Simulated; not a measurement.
Two isomers of C2H5BO2: A = `B1COCO1`, B = `C=COBO`.

Isolated molecules relaxed with PBE0-D4/def2-TZVP; ΔE leaves out vibrations. CCSD(T)/CBS is the MP2 limit (def2-TZVPP, def2-QZVPP) plus CCSD(T) − MP2 in def2-TZVPP, frozen cores. DFT in def2-TZVPP. Each species was taken in one conformer, which may not be the lowest.

A:

Z-matrix (Å, degrees):
```
C
O 1 1.432
B 1 1.571 2 101.8
H 1 1.102 2 111.1 3 120.0
H 1 1.093 2 108.5 3 -122.5
C 2 1.392 1 108.4 3 -20.5
O 3 1.350 1 107.3 2 10.9
H 3 1.191 1 131.8 2 -169.9
H 6 1.100 2 111.9 1 -94.8
H 6 1.092 2 109.3 1 142.8
```

B:

Z-matrix (Å, degrees):
```
C
C 1 1.324
H 1 1.081 2 119.4
H 1 1.083 2 122.2 3 179.6
O 2 1.358 1 125.7 3 -179.1
H 2 1.085 1 122.3 3 -1.5
B 5 1.362 2 123.8 1 -42.5
O 7 1.354 5 116.1 2 172.0
H 7 1.199 5 121.2 2 -9.1
H 8 0.958 7 112.6 5 177.4
```

(1) Which is lower in electronic energy at CCSD(T)/CBS, and by how much? (Estimate.)

(2) Give E(B) − E(A) in kcal/mol with B2PLYP, MP2/def2-TZVPP, PBE0-D4, PBE-D4, CCSD/def2-TZVPP, r2SCAN-D4, CCSD(T)/def2-TZVPP. (An estimate is asked.)

(3) Does the order hold for the free energy at 298.15 K (harmonic terms from PBE0-D4)? (Best estimate.)

Largest T1 diagnostic: 0.014.

## Answers

(1) The calculation gave: B, by 30.5 kcal/mol.

(2) The calculation gave: B2PLYP -31.5, MP2/def2-TZVPP -30.5, PBE0-D4 -26.6, PBE-D4 -27.9, CCSD/def2-TZVPP -29.8, r2SCAN-D4 -29.3, CCSD(T)/def2-TZVPP -29.9. None reverses the order clearly.

(3) The calculation gave: Yes: G(B) − G(A) = -32.7 kcal/mol, for one conformer each.

From BLYP to BHLYP (50 % exact exchange), in def2-TZVPP and without D4, E(B) − E(A) moves by +3.1 kcal/mol. In def2-TZVPP, CCSD(T) changes the Hartree–Fock value by +1.9 kcal/mol (the triples alone add −0.1 kcal/mol) and MP2 changes it by +1.4 kcal/mol.

Wall-clock times of runs on species here (10 atoms): PBE-D4/def2-TZVPP single point (2 runs), 2.4 to 3.1 s each; PBE0-D4/def2-TZVPP single point (2 runs), 2.4 to 3.2 s each; r2SCAN-D4/def2-TZVPP single point (2 runs), 3.9 to 6.5 s each; PBE0-D4/def2-TZVP relaxation (2 runs), 23 to 33 s each; CCSD(T)/def2-TZVPP single point (2 runs), 99 s to 2.7 min each; PBE0-D4/def2-TZVP vibrational analysis (2 runs), 2.1 to 2.6 min each. They ran on 2 threads of Arm Neoverse V2 or Intel Xeon Platinum 8488C. The hosts were shared with other jobs. The program was a development build.
